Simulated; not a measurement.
Total energies of ZnMe(OMe) (C₂H₆OZn) from the program at PBE0-D4/def2-TZVP, gas phase (1 Eh = 27.2114 eV = 2625.5 kJ/mol). The reference geometry is relaxed at PBE-D4/def2-SVP.

```csv
atom,x (Å),y (Å),z (Å)
Zn1,-0.191,-0.424,-0.415
C2,-1.787,-1.409,-0.856
H3,-2.369,-1.650,0.056
H4,-1.527,-2.363,-1.359
H5,-2.438,-0.826,-1.538
O6,1.375,0.401,-0.148
C7,1.653,1.348,0.842
H8,1.528,0.967,1.889
H9,1.037,2.282,0.769
H10,2.718,1.675,0.759
```

| state | geometry | energy (Eh) |
| --- | --- | --- |
| charge 0 singlet | reference | -1934.07551 |
| charge 1 doublet | reference | -1933.73235 |
| free Zn atom (singlet) | – | -1779.14424 |
| free C atom (triplet) | – | -37.80537 |
| free H atom (doublet) | – | -0.50104 |
| free O atom (triplet) | – | -75.01860 |

Question: Work out the vertical ionisation energy to the doublet.

Answer: E(charge 1 doublet) − E(charge 0 singlet) = -1933.73235 − (-1934.07551) = 0.34316 Eh = 9.34 eV. For comparison, −ε of the highest occupied level is 7.11 eV at this level, 2.23 eV less.

Question: What is the binding energy per atom against free atoms?

Answer: Atoms: 1 × (-1779.14424) + 2 × (-37.80537) + 6 × (-0.50104) + 1 × (-75.01860) = -1932.77982 Eh. Binding: -1932.77982 − (-1934.07551) = 1.29569 Eh = 35.26 eV, or 3.53 eV for each of 10 atoms (no zero-point energy, no counterpoise term).

Cost: of two timed runs behind this (PBE0-D4/def2-TZVP single point; inputs of 10 atoms), the shorter took 2.4 s of wall time and the longer 11 s, on 4 threads of Intel Xeon at 2.7 GHz. Launch command: `dft run in.yaml --threads 4 --pin off --events-out ev --progress --plain --max-ram 3916MiB`. The hosts were shared, and the program was a development build.
